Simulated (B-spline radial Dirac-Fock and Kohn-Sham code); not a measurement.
**Magnetic form factor of the 6d shell of Np⁵⁺**

System: Np⁵⁺, configuration [Rn] 6d2 (an excited configuration).

Calculated with a radial finite-basis atomic code, using Dirac-Fock densities. ⟨j_K⟩ is the integral of the 6d radial density with the spherical Bessel function j_K(4πsr), s = sin θ/λ.

```
s (Å⁻¹)     ⟨j0⟩     ⟨j2⟩     ⟨j4⟩
      0   1.0000   0.0000   0.0000
   0.05   0.9144   0.0337   0.0004
    0.1   0.6938   0.1144   0.0058
   0.15   0.4236   0.1966   0.0232
    0.2   0.1881   0.2407   0.0537
   0.25   0.0337   0.2336   0.0894
    0.3  -0.0370   0.1875   0.1182
   0.35  -0.0477   0.1253   0.1317
    0.4  -0.0280   0.0672   0.1279
   0.45  -0.0008   0.0242   0.1105
    0.5   0.0211  -0.0010   0.0859
    0.6   0.0362  -0.0110   0.0368
    0.7   0.0254   0.0022   0.0064
    0.8   0.0093   0.0147  -0.0037
    0.9  -0.0014   0.0192  -0.0020
      1  -0.0052   0.0171   0.0037
    1.1  -0.0041   0.0119   0.0087
    1.2  -0.0010   0.0063   0.0114
    1.4   0.0048  -0.0006   0.0102
    1.6   0.0063  -0.0015   0.0055
```

Radial moments of the shell: ⟨r²⟩ = 4.827, ⟨r⁴⟩ = 33.51, ⟨r⁶⟩ = 315.6 in powers of bohr.
